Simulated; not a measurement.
Gas-phase electronic energies from the program, PBE0-D4/def2-TZVP geometries. CCSD(T)/CBS is the MP2 limit (def2-TZVPP, def2-QZVPP) plus CCSD(T) − MP2 in def2-TZVPP, frozen cores. This one scheme is used for every species. DFT in def2-TZVPP. Scalar relativity is left out up to krypton. Each species was taken in one conformer, which may not be the lowest.

Consider the formal exchange of groups at a Zn–F bond: `C[CH2][Zn][F]` + CH₄ → `C[CH2][Zn][CH3]` + H–F.

```csv
level,ΔE (kJ/mol)
BHLYP-D4,122.2
PBE,113.1
```

(1) What does CCSD(T)/CBS give? (Estimate.)

Largest T1 diagnostic among the species: 0.015.

Results:

(1) Computed: +111.5 kJ/mol. The listed levels differ from it by 10.7, 1.6 kJ/mol.

From r2SCAN to r2SCAN0 (25 % exact exchange), in def2-TZVPP and without D4, ΔE moves by −4.3 kJ/mol. Leaving LDA and LC-ωPBE aside and taking each functional with its dispersion term where it has one, the values, not all of them listed here, spread over 18.3 kJ/mol, from HSE06-D4 to B97M-V. LDA lies −11.1 kJ/mol from PBE without D4.

CCSD(T)/CBS has its own doubt, a few kJ/mol, so smaller differences from it don't rank the levels.

Wall-clock times of runs on species here: PBE0-D4/def2-TZVP vibrational analysis (4 runs), 1.2 to 99 s each. They ran on 2 to 4 threads of AMD EPYC 7R13 or Arm Neoverse V1 (where recorded), plus one NVIDIA H100 GPU for one of the runs. Some shared hosts and GPUs; development build.
